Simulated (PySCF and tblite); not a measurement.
Values are calculated unless marked as measured or tabulated.
C₆H₆BrNO, numbered as in [CH3:1][C:2](=[O:3])[c:4]1[cH:5][nH:6][cH:7][c:8]1[Br:9].

Free energies: B3LYP-D3(BJ)/def2-SVP (IEF-PCM, chloroform) on GFN2-xTB structures plus GFN2-xTB thermal terms, symmetry and mirror images included. Conformers within 2.5 kcal/mol (GFN2-xTB free energy) were kept, 2 at most. Codes: tblite and PySCF.

Torsions listed: O3–C2–C4–C5.

```
conformer  shape  symmetry  E(GFN2) kcal/mol
        1   180°        Cs              1.63
        2     0°        Cs              0.00
```

Task: Which of these conformers is the most populated at 298.15 K, and with what share?

Result: Conformer 2, about 75 %.

Task: Give the DFT energies and free energies relative to the lowest, and all weights.

Result: 
```tsv
conformer	shape	E(DFT) kcal/mol	G(298.15 K) kcal/mol	weight %
1	180°	0.94	0.64	25.5
2	0°	0.00	0.00	74.5
```

Task: How does its share change from 250 K to 350 K?

Result: From 79 % to 70 %; the mixing entropy goes from 1.01 to 1.21 cal/(mol K).

Timing: the calculation behind this (15 atoms in its input) took 1.7 min on one thread of Arm Neoverse V2. The host was shared with other jobs.
